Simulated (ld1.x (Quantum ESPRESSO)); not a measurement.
**BP86 ultrasoft dataset for Lu (Z = 71), scalar-relativistic all-electron reference.**

| Property | Result |
| --- | --- |
| Element | lutetium |
| Generator | ld1.x (Quantum ESPRESSO) 7.5 |
| Type | ultrasoft |
| Functional | BP86 |
| Relativity | scalar-relativistic |
| Frozen core | [Kr] 4d10 |
| Valence charge | 25 |
| Reference configuration | 4f14 5s2 5p6 5d1 6s1 6p1 |
| Partial waves | 5s (bound): rcut 1.50, rcutus 1.85 bohr; 6s (bound): rcut 1.50, rcutus 1.85 bohr; 5p (bound): rcut 2.05, rcutus 2.65 bohr; 6p (bound): rcut 2.05, rcutus 2.65 bohr; 5d (bound): rcut 2.25, rcutus 2.85 bohr; 5d channel at 0.45 Ry: rcut 2.25, rcutus 2.85 bohr; 4f (bound): rcut 0.90, rcutus 1.10 bohr; 4f channel at 0.8 Ry: rcut 0.90, rcutus 1.10 bohr |
| Local potential | all-electron potential smoothed inside 2.65 bohr (lloc = -1) |
| Core correction | Bessel-smoothed model core inside 1.10 bohr |
| Augmentation charge | PSQ, radius 0.90 bohr |

All-electron outer shells of the reference configuration (BP86, scalar-relativistic, ld1.x):

```tsv
shell	level (eV)	outermost node (bohr)	outermost maximum (bohr)
4p	-359.74	0.25	0.47
4d	-193.46	0.23	0.48
5s	-62.64	0.57	1.04
5p	-33.22	0.61	1.19
4f	-11.18	–	0.47
6s	-5.65	1.41	3.00
5d	-2.99	0.68	1.82
6p	-2.09	1.72	4.16
```

(1) Does this generation succeed?

Results:

(1) No. ld1.x (Quantum ESPRESSO) 7.5 stopped with "compute_chi: n is too large": near the origin the numerical χ = (ε − T − V_loc)φ did not join its small-r series within 0.05 bohr.

The calculation behind this lasted 0.2 s of wall time on one thread (processor not recorded).
